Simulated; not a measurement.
The numbers below are computed, except where a source is named.
Task: Ac3+, 86 electrons, occupied as [Rn]. Level of theory: non-relativistic Kohn-Sham, exchange-only PBE, spin-polarised, spherical densities, point nucleus; relativity is left out, which matters for an element this heavy (a radial shooting solver on a logarithmic mesh with Libxc functionals). Some entries of the table are withheld. Estimate them.

orbital  occ.  eigenvalue (eV)  <r> (bohr)  r(max) (bohr)
1s          2        -93771.46     0.01699        0.01128
2s          2              (1)     0.07123            (2)
2p          6              (3)     0.06009        0.04731
3s          2        -4030.353      0.1779         0.1656
3p          6        -3766.209      0.1688         0.1552
3d         10              (4)      0.1465         0.1212
4s          2        -1004.852      0.3822         0.3629
4p          6        -884.7045         (5)         0.3600
4d         10        -661.3012      0.3806         0.3482
4f         14        -353.5545      0.3720         0.2985
5s          2        -229.8386      0.8024         0.7575
5p          6        -184.8809      0.8412         0.7843
5d         10              (6)      0.9511         0.8545
6s          2         -51.8311       1.781          1.640
6p          6         -39.3008       1.988          1.799

Result: 
(1) 2s eigenvalue (eV): -16154.12
(2) 2s r(max) (bohr): 0.06111
(3) 2p eigenvalue (eV): -15609.60
(4) 3d eigenvalue (eV): -3272.879
(5) 4p <r> (bohr): 0.3825
(6) 5d eigenvalue (eV): -107.4046

Cost: the run behind this needed 0.42 s (wall time) on one thread (processor not recorded).
